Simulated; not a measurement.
**Four-centre ligand exchange**

Start structure (Si2H8SO, singlet), relaxed at PBE0-D4/def2-TZVP:

```
12
angstrom
Si 0.3418 0.3705 -0.0404
H 0.7620 -0.9336 -0.6154
O -1.2265 0.6474 -0.4385
Si -2.7718 0.1425 -0.3124
H 0.4697 0.3368 1.4386
H 1.1406 1.4765 -0.6156
H 3.9771 -0.4846 -0.4817
S 3.6174 -0.1269 0.7604
H -3.1699 0.0379 1.1170
H -2.9354 -1.1905 -0.9519
H -3.6456 1.1266 -0.9966
H 3.4407 -1.4027 1.1364
```

The step: Si₂H₆O ([SiH3][O][SiH3]) + H₂S → Si₂H₆SO ([SiH3][O][SiH2][SH]) + H₂; bonds formed: Si1–S8, H2–H7; bonds broken: Si1–H2, H7–S8. Basis: def2-TZVPP and def2-QZVPP; cores frozen in the correlated methods. Extrapolation: Hartree–Fock as exp(−7.88 √X), correlation as X^−2.97. Energies below are by CCSD(T) at an estimated basis limit (MP2 extrapolated from triple and quadruple zeta, plus CCSD(T) − MP2 in triple zeta).

Q: What are the electronic barrier and the energy of the step, from the start structure to the end structure? (To be estimated.)

A: The calculation gives: Barrier 188.0 kJ/mol; step energy -45.1 kJ/mol (downhill); reverse barrier, their difference, 233.1 kJ/mol. Barrier and step energy count from the start structure, the reverse barrier from the end structure.

The saddle point: One imaginary mode of 906i cm⁻¹.
| pair | start (Å) | saddle (Å) | end (Å) |
| --- | --- | --- | --- |
| Si1–S8 | 3.41 | 2.46 | 2.13 |
| H2–H7 | 3.25 | 0.92 | 0.75 |
| Si1–H2 | 1.49 | 1.72 | 3.80 |
| H7–S8 | 1.34 | 1.80 | 3.20 |

Zero-point energy (harmonic, PBE0-D4): ZPE is 187.4 kJ/mol at the start and 185.7 kJ/mol at the saddle, so the barrier goes from 188.0 to 186.3 kJ/mol.

No T1 diagnostic of these runs exceeds 0.013.

Labels in which every atom is bracketed show which atoms are joined, not bond orders.

For scale, one of the runs: CCSD(T)/def2-TZVPP, 269 basis functions, launched by `dft run in.yaml --threads 4 --pin off --events-out ev --progress --plain --max-ram 9574MiB`. Hardware: 4 CPU threads of an Arm Neoverse V2, shared host. Wall time 2.5 min; peak host memory 6.3 GiB.
